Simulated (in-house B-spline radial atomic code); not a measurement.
Orbital energies and mean radii along the 6-electron series, configuration 1s2 2s2 2p1/2(2). The effective charge is n√(-2ε), a non-relativistic measure. Computed with an all-electron radial atomic-structure program (B-spline basis): Dirac-Hartree-Fock, jj configuration that fills j = l - 1/2 first, finite nuclei.

For ions that NIST doesn't list, the configuration is carried over from the isoelectronic series.

```json
{"ion": "Rf98+", "Z": "104", "energy of 2s1/2 (Eh)": "-1591.44", "mean radius of 2s1/2 (bohr)": "0.045128", "energy of 1s1/2 (Eh)": "-6309.44", "mean radius of 1s1/2 (bohr)": "0.011215", "energy of 2p1/2 (Eh)": "-1573.62", "mean radius of 2p1/2 (bohr)": "0.035603", "effective charge of 2s1/2": "112.83"}
{"ion": "Db99+", "Z": "105", "energy of 2s1/2 (Eh)": "-1633.04", "mean radius of 2s1/2 (bohr)": "0.044378", "energy of 1s1/2 (Eh)": "-6463.89", "mean radius of 1s1/2 (bohr)": "0.011031", "energy of 2p1/2 (Eh)": "-1615.06", "mean radius of 2p1/2 (bohr)": "0.034935", "effective charge of 2s1/2": "114.3"}
{"ion": "Sg100+", "Z": "106", "energy of 2s1/2 (Eh)": "-1675.64", "mean radius of 2s1/2 (bohr)": "0.043638", "energy of 1s1/2 (Eh)": "-6621.63", "mean radius of 1s1/2 (bohr)": "0.010849", "energy of 2p1/2 (Eh)": "-1657.55", "mean radius of 2p1/2 (bohr)": "0.034273", "effective charge of 2s1/2": "115.78"}
{"ion": "Bh101+", "Z": "107", "energy of 2s1/2 (Eh)": "-1719.29", "mean radius of 2s1/2 (bohr)": "0.042907", "energy of 1s1/2 (Eh)": "-6782.77", "mean radius of 1s1/2 (bohr)": "0.010669", "energy of 2p1/2 (Eh)": "-1701.12", "mean radius of 2p1/2 (bohr)": "0.033618", "effective charge of 2s1/2": "117.28"}
{"ion": "Hs102+", "Z": "108", "energy of 2s1/2 (Eh)": "-1764.05", "mean radius of 2s1/2 (bohr)": "0.042183", "energy of 1s1/2 (Eh)": "-6947.53", "mean radius of 1s1/2 (bohr)": "0.010491", "energy of 2p1/2 (Eh)": "-1745.82", "mean radius of 2p1/2 (bohr)": "0.032969", "effective charge of 2s1/2": "118.8"}
{"ion": "Mt103+", "Z": "109", "energy of 2s1/2 (Eh)": "-1809.82", "mean radius of 2s1/2 (bohr)": "0.041471", "energy of 1s1/2 (Eh)": "-7115.42", "mean radius of 1s1/2 (bohr)": "0.010315", "energy of 2p1/2 (Eh)": "-1791.69", "mean radius of 2p1/2 (bohr)": "0.032326", "effective charge of 2s1/2": "120.33"}
{"ion": "Ds104+", "Z": "110", "energy of 2s1/2 (Eh)": "-1856.79", "mean radius of 2s1/2 (bohr)": "0.040766", "energy of 1s1/2 (Eh)": "-7287.18", "mean radius of 1s1/2 (bohr)": "0.010141", "energy of 2p1/2 (Eh)": "-1838.79", "mean radius of 2p1/2 (bohr)": "0.031689", "effective charge of 2s1/2": "121.88"}
{"ion": "Rg105+", "Z": "111", "energy of 2s1/2 (Eh)": "-1905.02", "mean radius of 2s1/2 (bohr)": "0.040067", "energy of 1s1/2 (Eh)": "-7463.1", "mean radius of 1s1/2 (bohr)": "0.0099684", "energy of 2p1/2 (Eh)": "-1887.19", "mean radius of 2p1/2 (bohr)": "0.031056", "effective charge of 2s1/2": "123.45"}
{"ion": "Cn106+", "Z": "112", "energy of 2s1/2 (Eh)": "-1954.48", "mean radius of 2s1/2 (bohr)": "0.039376", "energy of 1s1/2 (Eh)": "-7642.82", "mean radius of 1s1/2 (bohr)": "0.0097975", "energy of 2p1/2 (Eh)": "-1936.94", "mean radius of 2p1/2 (bohr)": "0.030428", "effective charge of 2s1/2": "125.04"}
{"ion": "Fl108+", "Z": "114", "energy of 2s1/2 (Eh)": "-2057.37", "mean radius of 2s1/2 (bohr)": "0.038016", "energy of 1s1/2 (Eh)": "-8014.89", "mean radius of 1s1/2 (bohr)": "0.0094602", "energy of 2p1/2 (Eh)": "-2040.77", "mean radius of 2p1/2 (bohr)": "0.029185", "effective charge of 2s1/2": "128.29"}
{"ion": "Mc109+", "Z": "115", "energy of 2s1/2 (Eh)": "-2110.96", "mean radius of 2s1/2 (bohr)": "0.037345", "energy of 1s1/2 (Eh)": "-8207.74", "mean radius of 1s1/2 (bohr)": "0.0092933", "energy of 2p1/2 (Eh)": "-2095", "mean radius of 2p1/2 (bohr)": "0.028569", "effective charge of 2s1/2": "129.95"}
{"ion": "Lv110+", "Z": "116", "energy of 2s1/2 (Eh)": "-2165.97", "mean radius of 2s1/2 (bohr)": "0.036682", "energy of 1s1/2 (Eh)": "-8404.93", "mean radius of 1s1/2 (bohr)": "0.0091281", "energy of 2p1/2 (Eh)": "-2150.88", "mean radius of 2p1/2 (bohr)": "0.027957", "effective charge of 2s1/2": "131.63"}
{"ion": "Ts111+", "Z": "117", "energy of 2s1/2 (Eh)": "-2222.57", "mean radius of 2s1/2 (bohr)": "0.036024", "energy of 1s1/2 (Eh)": "-8607.12", "mean radius of 1s1/2 (bohr)": "0.008964", "energy of 2p1/2 (Eh)": "-2208.51", "mean radius of 2p1/2 (bohr)": "0.027348", "effective charge of 2s1/2": "133.34"}
{"ion": "Og112+", "Z": "118", "energy of 2s1/2 (Eh)": "-2280.78", "mean radius of 2s1/2 (bohr)": "0.035372", "energy of 1s1/2 (Eh)": "-8814.32", "mean radius of 1s1/2 (bohr)": "0.008801", "energy of 2p1/2 (Eh)": "-2267.99", "mean radius of 2p1/2 (bohr)": "0.026741", "effective charge of 2s1/2": "135.08"}
```

(1) How does the screening of 2s1/2 change?

Answers

(1) Z less the effective charge goes from -8.83 at Z = 104 to -17.08 at Z = 118.

Run times: 14 timed runs behind this took 0.07 to 0.2 s of wall time each (median 0.11 s), on one thread (processor not recorded).
